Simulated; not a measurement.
Minus the highest occupied eigenvalue as an estimate of the ionisation energy, Cm80+ to Cm95+. The LB94 potential has the -1/r tail that LDA and GGA lack but no energy functional. Calculated with a radial shooting solver on a logarithmic mesh with Libxc functionals: Dirac Kohn-Sham, LB94 model potential, spin-unpolarised, spherical densities, finite nucleus; open shells fill j = l - 1/2 first; Fermi nuclear charge, rms radius 5.8153 fm.

species  configuration   HOMO  -e(HOMO) (eV)  <r> (bohr)  IE, NIST (eV)    kind
Cm80+     [Ne] 3s2 3p4  3p3/2        11105.0       0.137          11100  theory
Cm81+     [Ne] 3s2 3p3  3p3/2        11279.1       0.136          11270  theory
Cm82+     [Ne] 3s2 3p2  3p1/2        12789.9       0.120          12740  theory
Cm83+     [Ne] 3s2 3p1  3p1/2        12988.4       0.119          12950  theory
Cm84+         [Ne] 3s2  3s1/2        13417.2       0.128          13350  theory
Cm85+         [Ne] 3s1  3s1/2        13602.4       0.128          13550  theory
Cm86+             [Ne]  2p3/2          27732      0.0523          27740  theory
Cm87+     [He] 2s2 2p5  2p3/2          28187      0.0520          28180  theory
Cm88+     [He] 2s2 2p4  2p3/2          28645      0.0518          28700  theory
Cm89+     [He] 2s2 2p3  2p3/2          29104      0.0515          29100  theory
Cm90+     [He] 2s2 2p2  2p1/2          34681      0.0411          34600  theory
Cm91+     [He] 2s2 2p1  2p1/2          35259      0.0409          35200  theory
Cm92+         [He] 2s2  2s1/2          36106      0.0510          36000  theory
Cm93+         [He] 2s1  2s1/2          36561      0.0508          36493  theory
Cm94+             [He]  1s1/2         143789      0.0127         143311  theory
Cm95+              1s1  1s1/2         145593      0.0127         145740  theory

Reference values: NIST Atomic Spectra Database (exp. = measured, semi-emp. = semi-empirical, theory = theoretical value adopted there). Spin polarisation and multiplet splitting are left out.

Beside tabulated values, note that spin-unpolarised runs miss the spin-polarisation part of the exchange energy of open shells.

Time and hardware: 16 timed runs behind this took 0.03 to 0.08 s of wall time each (median 0.06 s), on one thread (processor not recorded).
